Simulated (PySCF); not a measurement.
C$_{3}$H$_{12}$InNO$_{2}$, singlet, at a GFN2-xTB geometry (such geometries of metal compounds can be far from the true shape) (all electrons, no relativity), with bond 3-2 at 2.4 times its length; CASSCF(4,4)/STO-3G (PySCF).

PySCF was given this input:
```python
from pyscf import gto, scf, mcscf
import numpy

mol = gto.M(
    atom='''
In    0.614190    0.147325   -0.036647
C     1.063740    1.785542    1.365821
H    -0.204183    3.910216    0.571135
H     2.131358    1.981601    1.360435
H     0.749852    1.513881    2.368633
O     1.175550   -1.743326    0.245896
H     2.079661   -1.857542    0.527078
O     0.380302    0.511525   -1.958622
H     0.604676   -0.266509   -2.466470
C    -2.041193   -1.437433   -0.577356
N    -1.612647   -0.516009    0.463040
C    -2.541017    0.585870    0.644487
H    -3.026179   -1.870756   -0.365486
H    -2.079853   -0.897612   -1.524309
H    -1.297188   -2.229484   -0.659396
H    -1.528289   -1.038596    1.331620
H    -3.560299    0.237465    0.854812
H    -2.550594    1.182479   -0.268949
H    -2.201348    1.217940    1.465821
''',
    basis='sto-3g',
    charge=0,
    spin=0,
    verbose=4,
)

mf = scf.RHF(mol)
mf.kernel()
mc = mcscf.CASSCF(mf, 4, 4)
mc.fix_spin_(ss=0.0)
mc = mc.newton()
mc.kernel()
occ = numpy.linalg.eigvalsh(mc.fcisolver.make_rdm1(mc.ci, mc.ncas, mc.nelecas))[::-1]
ss = mc.fcisolver.spin_square(mc.ci, mc.ncas, mc.nelecas)[0]
print('natural occupations', occ.round(4), ' <S^2>', round(ss, 4))
```

The log (banner, timings and long lists left out):

```
PySCF version 2.14.0

[INPUT] verbose = 4
[INPUT] num. atoms = 19
[INPUT] num. electrons = 102
[INPUT] charge = 0
[INPUT] spin (= nelec alpha-beta = 2S) = 0
[INPUT] symmetry False subgroup None
[INPUT] Mole.unit = angstrom
[INPUT] Symbol           X                Y                Z      unit          X                Y                Z       unit  Magmom
[...]
nuclear repulsion = 786.081429511919
number of shells = 41
number of NR pGTOs = 207
number of NR cGTOs = 69
basis = sto-3g
ecp = {}

******** <class 'pyscf.scf.hf.RHF'> ********
method = RHF
initial guess = minao
damping factor = 0
level_shift factor = 0
DIIS = <class 'pyscf.scf.diis.CDIIS'>
diis_start_cycle = 1
diis_space = 8
diis_damp = 0
SCF conv_tol = 1e-09
SCF conv_tol_grad = None
SCF max_cycles = 50
direct_scf = True
direct_scf_tol = 1e-13
Set gradient conv threshold to 3.16228e-05
Initial guess from minao.
init E= -5988.07141539877
[...]
cycle= 1 E= -6002.71267924005  delta_E= -14.6  |g|= 0.887  |ddm|= 5.04
[...]
cycle= 2 E= -6003.01348902062  delta_E= -0.301  |g|= 0.466  |ddm|= 2.76
[...]
cycle= 3 E= -6003.15498683588  delta_E= -0.141  |g|= 0.262  |ddm|= 1.57
[...]
cycle= 4 E= -6003.19264428526  delta_E= -0.0377  |g|= 0.081  |ddm|= 0.548
[...]
cycle= 5 E= -6003.19671206355  delta_E= -0.00407  |g|= 0.0257  |ddm|= 0.168
[...]
cycle= 6 E= -6003.19771184043  delta_E= -0.001  |g|= 0.0135  |ddm|= 0.0956
[...]
cycle= 7 E= -6003.19803189595  delta_E= -0.00032  |g|= 0.00508  |ddm|= 0.0568
[...]
cycle= 8 E= -6003.19809469703  delta_E= -6.28e-05  |g|= 0.00205  |ddm|= 0.0303
[...]
cycle= 9 E= -6003.19809987922  delta_E= -5.18e-06  |g|= 0.000317  |ddm|= 0.00896
[...]
cycle= 10 E= -6003.19809999878  delta_E= -1.2e-07  |g|= 0.000103  |ddm|= 0.00123
[...]
cycle= 11 E= -6003.19810000778  delta_E= -9.01e-09  |g|= 2.12e-05  |ddm|= 0.000314
[...]
cycle= 12 E= -6003.19810000846  delta_E= -6.73e-10  |g|= 7.37e-06  |ddm|= 0.000101
[...]
Extra cycle  E= -6003.19810000849  delta_E= -3.46e-11  |g|= 4.03e-06  |ddm|= 1.94e-05
converged SCF energy = -6003.19810000849

******** <class 'pyscf.mcscf.newton_casscf.CASSCF'> ********
CAS (2e+2e, 4o), ncore = 49, nvir = 16
max_cycle_macro = 50
max_cycle_micro = 10
conv_tol = 1e-07
conv_tol_grad = None
orbital rotation max_stepsize = 0.03
augmented hessian ah_max_cycle = 30
augmented hessian ah_conv_tol = 1e-12
augmented hessian ah_linear dependence = 1e-14
augmented hessian ah_level shift = 1e-08
augmented hessian ah_start_tol = 500
augmented hessian ah_start_cycle = 3
augmented hessian ah_grad_trust_region = 3
kf_trust_region = 3
kf_interval = 5
natorb = False
canonicalization = True
internal_rotation = False
******** <class 'pyscf.fci.addons.SpinPenaltyFCISolver'> ********
max. cycles = 50
conv_tol = 1e-08
davidson only = True
linear dependence = 1e-12
level shift = 0.001
max iter space = 12
nroots = 1
pspace_size = 400
spin = None

WARN: SO-CASSCF (Second order CASSCF) is an experimental feature. Its performance is bad for large systems.

CASCI E = -6003.35119492666  dE = -6003.3512  S^2 = 0.0000000
Set conv_tol_grad to 0.000316228
macro 1 (21 JK  16 micro), CASSCF E = -6003.37089362713  dE = -0.0197  |grad|=0.0432  S^2 = 0.0000000
macro 2 (20 JK  15 micro), CASSCF E = -6003.37168037313  dE = -0.0007867  |grad|=0.0553  S^2 = 0.0000000
macro 3 (21 JK  16 micro), CASSCF E = -6003.37285832459  dE = -0.001178  |grad|=0.0392  S^2 = 0.0000000
macro 4 (11 JK  7 micro), CASSCF E = -6003.37569759808  dE = -0.002839  |grad|=0.0175  S^2 = 0.0000000
macro 5 (11 JK  7 micro), CASSCF E = -6003.37908357443  dE = -0.003386  |grad|=0.0196  S^2 = 0.0000000
macro 6 (11 JK  7 micro), CASSCF E = -6003.38301223113  dE = -0.003929  |grad|=0.0191  S^2 = 0.0000000
macro 7 (11 JK  7 micro), CASSCF E = -6003.38518358248  dE = -0.002171  |grad|=0.00648  S^2 = 0.0000000
macro 8 (23 JK  14 micro), CASSCF E = -6003.38525546143  dE = -7.188e-05  |grad|=0.000202  S^2 = 0.0000000
macro 9 (10 JK  5 micro), CASSCF E = -6003.38525701375  dE = -1.552e-06  |grad|=4.92e-05  S^2 = 0.0000000
macro 10 (4 JK  1 micro), CASSCF E = -6003.38525701642  dE = -2.672e-09  |grad|=2.99e-05  S^2 = 0.0000000
newton CASSCF converged in 10 macro (28 KF 115 Hx) steps
CASSCF canonicalization
Density matrix diagonal elements [1.96911518 1.31151074 0.68998517 0.02938891]
CASSCF energy = -6003.38525701642
CASCI E = -6003.38525701642  E(CI) = -2.93138828208248  S^2 = 0.0000000
natural occupations [1.9726 1.3134 0.687  0.027 ]  <S^2> 0.0
```
